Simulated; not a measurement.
The B1–F4 bond of BFH4O (SMILES BF.O) is stretched (multiplicity 1, the rest rigid).
Geometry at rest (charge 0, multiplicity 1):
```xyz
7

B     -0.69712     0.24215     0.15348
H     -0.93346     0.39115     1.32104
H     -1.54977    -0.17853    -0.57953
F      0.15679     1.16837    -0.40105
O      0.34633    -1.19622     0.24625
H      1.12414    -0.97129     0.77640
H      0.66294    -1.39760    -0.64585
```

Cores are frozen in the correlated methods.

The values were computed with an electronic-structure code. Values without a source in brackets are computed.

FIC-MRCISD+Q on CASSCF(6,4)/cc-pVDZ, total energies (hartree):

```json
[
 {"R (Å)": "1.376", "CASSCF": "-201.381727", "MRCISD": "-201.829401", "weight c² of the reference": "0.90160"},
 {"R (Å)": "2.409", "CASSCF": "-201.235948", "MRCISD": "-201.675107", "weight c² of the reference": "0.89922"},
 {"R (Å)": "4.405", "CASSCF": "-201.166799", "MRCISD": "-201.589043", "weight c² of the reference": "0.90300"}
]
```

Task: Add the Davidson correction (E_MRCISD − E_CASSCF)(1 − c²)/c² and give the energies above the first point at the three levels.

Result: 
Corrections (hartree): -0.048860, -0.049219, -0.045358. Above the first point (kcal/mol):
- R = 2.409 Å: CASSCF 91.5, MRCISD 96.8, with the correction 96.6
- R = 4.405 Å: CASSCF 134.9, MRCISD 150.8, with the correction 153.0

Doubts at one or more of the structures used: active orbitals that take no part (FIC-MRCISD+Q on CASSCF(6,4)/cc-pVDZ).
